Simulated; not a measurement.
`O=C(O)C(F)(F)F` + H₂O → `OC(F)(F)F` + `O=CO`  (formal hydrolysis of a C–C bond)

Gas-phase electronic energies from the program, PBE0-D4/def2-TZVP geometries. CBS: MP2 limit from def2 TZ/QZ plus the TZ coupled-cluster correction, frozen cores. This one scheme is used for every species. Functionals use def2-TZVPP. One conformer a species, not always the lowest.

`O=C(O)C(F)(F)F`:

Cartesian coordinates in Å:
```
O 0.718 -0.356 1.550
C 0.457 -0.260 0.392
O 1.163 -0.749 -0.620
C -0.790 0.478 -0.144
F -1.502 0.962 0.857
F -1.554 -0.357 -0.847
F -0.427 1.484 -0.938
H 1.935 -1.202 -0.249
```

H₂O:

```xyz
3

O     0.251    0.064    0.290
H     0.090   -0.762   -0.170
H    -0.342    0.698   -0.120
```

`OC(F)(F)F`:

Z-matrix (Å, degrees):
```
C
F 1 1.340
F 1 1.319 2 108.6
O 1 1.341 2 112.3 3 -120.0
F 1 1.340 2 106.5 3 116.8
H 4 0.964 1 109.1 2 -59.9
```

`O=CO`:

```xyz
5

O     0.421   -1.267   -0.017
C    -0.262   -0.295   -0.136
O     0.113    0.949    0.169
H    -1.295   -0.291   -0.512
H     1.024    0.904    0.495
```

```
        level  ΔE (eV)
   r2SCANh-D4    -0.32
CCSD/def2-SVP    -0.50
```

Problem. What does CCSD(T)/CBS give? (Best estimate.)

Solution. The program gave: -0.23 eV. The listed levels differ from it by -0.09, -0.27 eV.

Largest T1 diagnostic among the species: 0.016.

From r2SCAN to r2SCAN0 (25 % exact exchange), in def2-TZVPP and without D4, ΔE moves by −0.04 eV. In def2-TZVPP, CCSD(T) changes the Hartree–Fock value by +0.21 eV (the triples alone add +0.02 eV) and MP2 changes it by +0.23 eV. The D4 term adds +0.05 eV with B3LYP and +0.03 eV with PBE0; it sums over pairs of atoms, weighted by their polarisabilities, and B3LYP, whose exchange is more repulsive, gets the larger term.

B3LYP here is the variant with VWN-RPA as its local correlation; programs differ in this.

CCSD(T)/CBS has its own doubt, a few kJ/mol and more with outer-core shells, so smaller differences from it don't rank the levels.

Wall times of runs on species here (3 to 8 atoms): PBE0-D4/def2-TZVPP single point (4 runs), 0.2 to 2 s each; CCSD(T)/def2-SVP single point (4 runs), 0.15 to 7 s each; r2SCANh-D4/def2-TZVPP single point (4 runs), 0.4 to 3.5 s each; PBE0-D4/def2-TZVP relaxation (4 runs), 0.8 to 32 s each; CCSD(T)/def2-TZVPP single point (4 runs), 0.3 s to 3.3 min each; PBE0-D4/def2-TZVP vibrational analysis (4 runs), 0.8 to 99 s each. They ran on 2 to 4 threads of AMD EPYC or Arm Neoverse V2 (where recorded). Some hosts were shared with other jobs. The program was a development build.
